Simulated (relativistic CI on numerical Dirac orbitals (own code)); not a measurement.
## What each ingredient does to the levels of Sg45+

Base calculation: Dirac-Coulomb-Breit CI, orbitals from a KLI potential per configuration, model QED (radiative potential, 1s self-energy scaled to tabulated hydrogen-like ionisation energies), unscaled Slater integrals.

Configurations in the expansion (outside the closed core [Kr]): 4d10 4f14 5s, 4d10 4f14 5p, 4d10 4f14 5d, 4d10 4f13 5s2, 4d10 4f14 5f, 4d10 4f14 5g, 4d10 4f13 5s 5p, 4d10 4f14 6s, 4d10 4f13 5s 5d, 4d9 4f14 5s2, 4d10 4f14 6p, 4d10 4f13 5s 5f, 4d10 4f14 6d, 4d9 4f14 5s 5p, 4d10 4f13 5s 6s, 4d10 4f14 6f, 4d10 4f13 5s 5g. Double excitations out of closed p, d and f shells are left out; levels of such configurations are missing from the list, as are those of other unlisted configurations, and high levels can miss mixing partners.

Variants: (1) Breit term removed; (2) configuration mixing switched off. Shifts of the energy above 4d10 4f14 5s 2S_1/2, in eV, for the lowest level and the first level of each name with at least 55 % of one term (blank where a level changes its place among those of its configuration and J or its character, or is not in the variant):

| Level | Base | Δ(1) | Δ(2) |
| --- | --- | --- | --- |
| 4d10 4f14 5s 2S_1/2 | 0.000 | 0.000 | 0.000 |
| 4d10 4f14 5p 2P°_1/2 | 99.508 | -1.350 | +0.384 |
| 4d10 4f14 5p 2P°_3/2 | 291.674 | +0.569 | +0.294 |
| 4d10 4f13 5s2 2F°_7/2 | 329.376 | -1.738 | +0.376 |
| 4d10 4f13 5s2 2F°_5/2 | 356.709 | -0.997 | +0.368 |
| 4d10 4f14 5d 2D_3/2 | 443.004 | +0.925 | +0.172 |
| 4d10 4f13 5s 5p 4G_5/2 | 445.192 | -2.438 | -0.054 |
| 4d10 4f14 5d 2D_5/2 | 477.379 | +1.508 | -0.067 |
| 4d10 4f13 5s 5p 4G_11/2 | 611.097 | -1.137 | -0.053 |
| 4d10 4f13 5s 5p 2D_3/2 | 613.068 | -1.282 | -0.065 |
| 4d10 4f13 5s 5p 4F_9/2 | 614.829 | -1.202 | -0.065 |
| 4d10 4f13 5s 5p 4D_1/2 | 636.903 | -0.562 | -0.062 |
| 4d10 4f13 5s 5p 4D_3/2 | 639.089 | -0.538 | -0.048 |
| 4d10 4f13 5s 5p 2F_5/2 | 656.469 | -0.491 | -0.012 |
| 4d10 4f14 5f 2F°_5/2 | 661.317 | +1.941 | -0.028 |
| 4d10 4f14 5f 2F°_7/2 | 670.678 | +2.203 | -0.033 |
| 4d10 4f13 5s 5d 4P°_5/2 | 765.853 | -0.850 | +1.052 |
| 4d10 4f14 6s 2S_1/2 | 782.632 | +1.304 | +0.147 |
| 4d10 4f13 5s 5d 4H°_7/2 | 795.752 | +0.020 | -0.073 |
| 4d10 4f13 5s 5d 4D°_1/2 | 798.822 | -0.159 | +0.477 |
| 4d10 4f13 5s 5d 4G°_5/2 | 801.293 | -0.051 | +0.062 |
| 4d10 4f13 5s 5d 4H°_13/2 | 801.942 | -0.127 | -0.078 |

At this charge energies of transitions that change n are usually good to better than 1 %, and those within a shell (Δn = 0) to a few per cent.

Ionisation energy from the two ground configurations alone: base 2047.25 eV; Breit term removed 2049.74 eV.

LS names give the leading component of a level, which can be under half, so a name can repeat, a term be missing and a line seem to break the LS rules.

Time and hardware: 3 timed runs behind this took 1.6 to 2 s of wall time each, on one thread of Arm Neoverse N1. The hosts were shared with other jobs, which can slow a run.
